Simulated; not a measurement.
## Molecular dynamics of C₂H₇BClN

The input (input.yaml):

```yaml
crystal:
  periodic: [false, false, false]
  atoms:
    - { symbol: C, position_ang: [-1.465074, 0.599675, 0.764167] }
    - { symbol: C, position_ang: [-0.02721, 0.602009, 0.177102] }
    - { symbol: Cl, position_ang: [1.159147, 1.276853, 1.475707] }
    - { symbol: B, position_ang: [0.589084, -0.828538, -0.168873] }
    - { symbol: "N", position_ang: [1.384762, -0.983188, -1.289511] }
    - { symbol: H, position_ang: [-1.769371, 1.611774, 1.073083] }
    - { symbol: H, position_ang: [-2.166925, 0.242206, -0.007725] }
    - { symbol: H, position_ang: [-1.528386, -0.07286, 1.632184] }
    - { symbol: H, position_ang: [0.040235, 1.333253, -0.651818] }
    - { symbol: H, position_ang: [0.38907, -1.748512, 0.527049] }
    - { symbol: H, position_ang: [1.853115, -1.875556, -1.547987] }
    - { symbol: H, position_ang: [1.618554, -0.212416, -1.949577] }
basis:
  gaussian: { orbitals: STO-3G }
hamiltonian:
  xc: b3lyp
  dispersion: d4
md:
  timestep: 0.5
  n_steps: 250
  ensemble: nvt_nose_hoover
  temperature: 100.0
  initial_velocities: maxwell_boltzmann
  seed: 685214
  nose_hoover: { tau: 300.0, chain_length: 1 }
```

Command:

```bash
$ dft run input.yaml --threads 1 --pin off --max-ram 2048MiB --backend cpu --events-out ev --progress --plain --runs-dir out
```

It starts from a relaxed structure.

Output, in part (one step line in 5, the closing report, with atoms numbered from 0):

```
md step     0: t =     0.00 fs  T =   100.0 K  F+E_penalty+E_count = -16688.95145256 eV  E_kin = 0.129260 eV  conserved = -16688.82219256 eV  (21 SCF iters)
md step     5: t =     2.50 fs  T =    76.0 K  F+E_penalty+E_count = -16688.92010568 eV  E_kin = 0.098292 eV  conserved = -16688.82181456 eV  (19 SCF iters)
md step    10: t =     5.00 fs  T =    54.6 K  F+E_penalty+E_count = -16688.89257995 eV  E_kin = 0.070633 eV  conserved = -16688.82194994 eV  (20 SCF iters)
md step    15: t =     7.50 fs  T =    42.1 K  F+E_penalty+E_count = -16688.87613746 eV  E_kin = 0.054373 eV  conserved = -16688.82177364 eV  (20 SCF iters)
md step    20: t =    10.00 fs  T =    58.1 K  F+E_penalty+E_count = -16688.89707765 eV  E_kin = 0.075137 eV  conserved = -16688.82196150 eV  (20 SCF iters)
md step    25: t =    12.50 fs  T =    64.8 K  F+E_penalty+E_count = -16688.90576508 eV  E_kin = 0.083807 eV  conserved = -16688.82199690 eV  (20 SCF iters)
md step    30: t =    15.00 fs  T =    52.8 K  F+E_penalty+E_count = -16688.89003674 eV  E_kin = 0.068202 eV  conserved = -16688.82189679 eV  (19 SCF iters)
md step    35: t =    17.50 fs  T =    36.6 K  F+E_penalty+E_count = -16688.86912463 eV  E_kin = 0.047298 eV  conserved = -16688.82190800 eV  (19 SCF iters)
md step    40: t =    20.00 fs  T =    31.0 K  F+E_penalty+E_count = -16688.86187830 eV  E_kin = 0.040125 eV  conserved = -16688.82185273 eV  (19 SCF iters)
md step    45: t =    22.50 fs  T =    39.9 K  F+E_penalty+E_count = -16688.87340696 eV  E_kin = 0.051630 eV  conserved = -16688.82190099 eV  (20 SCF iters)
md step    50: t =    25.00 fs  T =    52.0 K  F+E_penalty+E_count = -16688.88910027 eV  E_kin = 0.067271 eV  conserved = -16688.82198966 eV  (19 SCF iters)
md step    55: t =    27.50 fs  T =    51.6 K  F+E_penalty+E_count = -16688.88833584 eV  E_kin = 0.066670 eV  conserved = -16688.82187358 eV  (20 SCF iters)
md step    60: t =    30.00 fs  T =    48.9 K  F+E_penalty+E_count = -16688.88492224 eV  E_kin = 0.063178 eV  conserved = -16688.82200046 eV  (19 SCF iters)
md step    65: t =    32.50 fs  T =    37.6 K  F+E_penalty+E_count = -16688.87007761 eV  E_kin = 0.048568 eV  conserved = -16688.82181106 eV  (20 SCF iters)
md step    70: t =    35.00 fs  T =    40.1 K  F+E_penalty+E_count = -16688.87342844 eV  E_kin = 0.051849 eV  conserved = -16688.82192693 eV  (20 SCF iters)
md step    75: t =    37.50 fs  T =    47.5 K  F+E_penalty+E_count = -16688.88286503 eV  E_kin = 0.061363 eV  conserved = -16688.82190330 eV  (20 SCF iters)
md step    80: t =    40.00 fs  T =    55.9 K  F+E_penalty+E_count = -16688.89369501 eV  E_kin = 0.072250 eV  conserved = -16688.82192048 eV  (20 SCF iters)
md step    85: t =    42.50 fs  T =    57.8 K  F+E_penalty+E_count = -16688.89621404 eV  E_kin = 0.074767 eV  conserved = -16688.82200387 eV  (19 SCF iters)
md step    90: t =    45.00 fs  T =    47.1 K  F+E_penalty+E_count = -16688.88204663 eV  E_kin = 0.060858 eV  conserved = -16688.82182746 eV  (22 SCF iters)
md step    95: t =    47.50 fs  T =    44.4 K  F+E_penalty+E_count = -16688.87863409 eV  E_kin = 0.057390 eV  conserved = -16688.82195576 eV  (20 SCF iters)
md step   100: t =    50.00 fs  T =    43.0 K  F+E_penalty+E_count = -16688.87668118 eV  E_kin = 0.055617 eV  conserved = -16688.82185010 eV  (20 SCF iters)
md step   105: t =    52.50 fs  T =    49.3 K  F+E_penalty+E_count = -16688.88485241 eV  E_kin = 0.063786 eV  conserved = -16688.82193801 eV  (20 SCF iters)
md step   110: t =    55.00 fs  T =    52.2 K  F+E_penalty+E_count = -16688.88841675 eV  E_kin = 0.067428 eV  conserved = -16688.82195689 eV  (20 SCF iters)
md step   115: t =    57.50 fs  T =    48.0 K  F+E_penalty+E_count = -16688.88279263 eV  E_kin = 0.062006 eV  conserved = -16688.82185670 eV  (20 SCF iters)
md step   120: t =    60.00 fs  T =    48.8 K  F+E_penalty+E_count = -16688.88384101 eV  E_kin = 0.063035 eV  conserved = -16688.82197735 eV  (20 SCF iters)
md step   125: t =    62.50 fs  T =    45.9 K  F+E_penalty+E_count = -16688.87982114 eV  E_kin = 0.059276 eV  conserved = -16688.82181890 eV  (19 SCF iters)
md step   130: t =    65.00 fs  T =    54.5 K  F+E_penalty+E_count = -16688.89106447 eV  E_kin = 0.070497 eV  conserved = -16688.82195633 eV  (19 SCF iters)
md step   135: t =    67.50 fs  T =    60.7 K  F+E_penalty+E_count = -16688.89884869 eV  E_kin = 0.078494 eV  conserved = -16688.82187763 eV  (20 SCF iters)
md step   140: t =    70.00 fs  T =    69.9 K  F+E_penalty+E_count = -16688.91056187 eV  E_kin = 0.090329 eV  conserved = -16688.82191832 eV  (20 SCF iters)
md step   145: t =    72.50 fs  T =    72.8 K  F+E_penalty+E_count = -16688.91424234 eV  E_kin = 0.094117 eV  conserved = -16688.82198793 eV  (20 SCF iters)
md step   150: t =    75.00 fs  T =    64.4 K  F+E_penalty+E_count = -16688.90300657 eV  E_kin = 0.083183 eV  conserved = -16688.82186264 eV  (20 SCF iters)
md step   155: t =    77.50 fs  T =    57.4 K  F+E_penalty+E_count = -16688.89394463 eV  E_kin = 0.074190 eV  conserved = -16688.82195306 eV  (19 SCF iters)
md step   160: t =    80.00 fs  T =    50.4 K  F+E_penalty+E_count = -16688.88473005 eV  E_kin = 0.065208 eV  conserved = -16688.82186125 eV  (20 SCF iters)
md step   165: t =    82.50 fs  T =    49.1 K  F+E_penalty+E_count = -16688.88291571 eV  E_kin = 0.063487 eV  conserved = -16688.82191076 eV  (19 SCF iters)
md step   170: t =    85.00 fs  T =    47.2 K  F+E_penalty+E_count = -16688.88035663 eV  E_kin = 0.061007 eV  conserved = -16688.82196467 eV  (20 SCF iters)
md step   175: t =    87.50 fs  T =    37.4 K  F+E_penalty+E_count = -16688.86747433 eV  E_kin = 0.048400 eV  conserved = -16688.82181934 eV  (20 SCF iters)
md step   180: t =    90.00 fs  T =    37.0 K  F+E_penalty+E_count = -16688.86691716 eV  E_kin = 0.047768 eV  conserved = -16688.82200477 eV  (20 SCF iters)
md step   185: t =    92.50 fs  T =    30.5 K  F+E_penalty+E_count = -16688.85826738 eV  E_kin = 0.039451 eV  conserved = -16688.82177928 eV  (20 SCF iters)
md step   190: t =    95.00 fs  T =    39.1 K  F+E_penalty+E_count = -16688.86940748 eV  E_kin = 0.050482 eV  conserved = -16688.82200420 eV  (20 SCF iters)
md step   195: t =    97.50 fs  T =    40.4 K  F+E_penalty+E_count = -16688.87087585 eV  E_kin = 0.052246 eV  conserved = -16688.82183969 eV  (20 SCF iters)
md step   200: t =   100.00 fs  T =    49.6 K  F+E_penalty+E_count = -16688.88269447 eV  E_kin = 0.064135 eV  conserved = -16688.82193255 eV  (19 SCF iters)
md step   205: t =   102.50 fs  T =    53.9 K  F+E_penalty+E_count = -16688.88805836 eV  E_kin = 0.069678 eV  conserved = -16688.82193756 eV  (20 SCF iters)
md step   210: t =   105.00 fs  T =    52.0 K  F+E_penalty+E_count = -16688.88527568 eV  E_kin = 0.067156 eV  conserved = -16688.82187851 eV  (20 SCF iters)
md step   215: t =   107.50 fs  T =    49.2 K  F+E_penalty+E_count = -16688.88159643 eV  E_kin = 0.063611 eV  conserved = -16688.82193272 eV  (19 SCF iters)
md step   220: t =   110.00 fs  T =    49.5 K  F+E_penalty+E_count = -16688.88169139 eV  E_kin = 0.063983 eV  conserved = -16688.82184321 eV  (19 SCF iters)
md step   225: t =   112.50 fs  T =    60.6 K  F+E_penalty+E_count = -16688.89583518 eV  E_kin = 0.078278 eV  conserved = -16688.82191048 eV  (20 SCF iters)
md step   230: t =   115.00 fs  T =    70.9 K  F+E_penalty+E_count = -16688.90908406 eV  E_kin = 0.091702 eV  conserved = -16688.82200084 eV  (20 SCF iters)
md step   235: t =   117.50 fs  T =    61.3 K  F+E_penalty+E_count = -16688.89621970 eV  E_kin = 0.079248 eV  conserved = -16688.82187043 eV  (19 SCF iters)
md step   240: t =   120.00 fs  T =    47.0 K  F+E_penalty+E_count = -16688.87758409 eV  E_kin = 0.060737 eV  conserved = -16688.82197109 eV  (19 SCF iters)
md step   245: t =   122.50 fs  T =    31.6 K  F+E_penalty+E_count = -16688.85726120 eV  E_kin = 0.040827 eV  conserved = -16688.82171697 eV  (20 SCF iters)
md step   250: t =   125.00 fs  T =    46.9 K  F+E_penalty+E_count = -16688.87714253 eV  E_kin = 0.060613 eV  conserved = -16688.82198290 eV  (22 SCF iters)
Total energy: -16688.87735415 eV, -613.3049306376 hartree
Atom 0 at    -1.447754     0.593438     0.744112 Å, force     0.627916     0.439374    -0.704821 eV/Å
Atom 1 at     0.032055     0.571593     0.194883 Å, force    -0.093315     0.667759     0.251736 eV/Å
Atom 2 at     1.142865     1.332121     1.539129 Å, force    -0.114557    -0.408259    -0.299234 eV/Å
Atom 3 at     0.628130    -0.850359    -0.206067 Å, force     0.308003    -0.557645     0.092804 eV/Å
Atom 4 at     1.327308    -1.058268    -1.387261 Å, force    -0.260096     0.195635     0.244463 eV/Å
Atom 5 at    -1.731623     1.623431     1.027978 Å, force     0.062158    -0.175528     0.000621 eV/Å
Atom 6 at    -2.092476     0.279198    -0.090299 Å, force    -0.255290    -0.146252     0.092709 eV/Å
Atom 7 at    -1.589949    -0.069076     1.606695 Å, force     0.106902    -0.160183     0.005346 eV/Å
Atom 8 at     0.151121     1.307816    -0.634926 Å, force    -0.316769    -0.136296     0.218882 eV/Å
Atom 9 at     0.508642    -1.788346     0.480322 Å, force    -0.122170     0.038731     0.228783 eV/Å
Atom 10 at     1.736569    -1.977777    -1.656815 Å, force    -0.052711     0.084211     0.033966 eV/Å
Atom 11 at     1.493683    -0.327010    -2.103937 Å, force     0.109929     0.158452    -0.165254 eV/Å
Dipole moment:    -0.093667    -0.284628    -0.755977 e Å
```

All steps were run. The conserved energy stayed within 0.041 meV per atom of its start (net change 0.017 meV per atom), so the integration is sound. The mean temperature of the second half is 49 % below the set value. A run of 0.12 ps of so small a system gives no equilibrium averages. Limits of this set-up: minimal basis.

The same pairs are bonded in the first frame and the last. Pairs count as bonded within 1.25 times the sum of covalent radii (0.12 Å more for H–H).

Last frame:

```xyz
12
Properties=species:S:1:pos:R:3
C -1.448 0.593 0.744
C 0.032 0.572 0.195
Cl 1.143 1.332 1.539
B 0.628 -0.850 -0.206
N 1.327 -1.058 -1.387
H -1.732 1.623 1.028
H -2.092 0.279 -0.090
H -1.590 -0.069 1.607
H 0.151 1.308 -0.635
H 0.509 -1.788 0.480
H 1.737 -1.978 -1.657
H 1.494 -0.327 -2.104
```

Run time: 7.5 min on 1 CPU thread of a shared host.
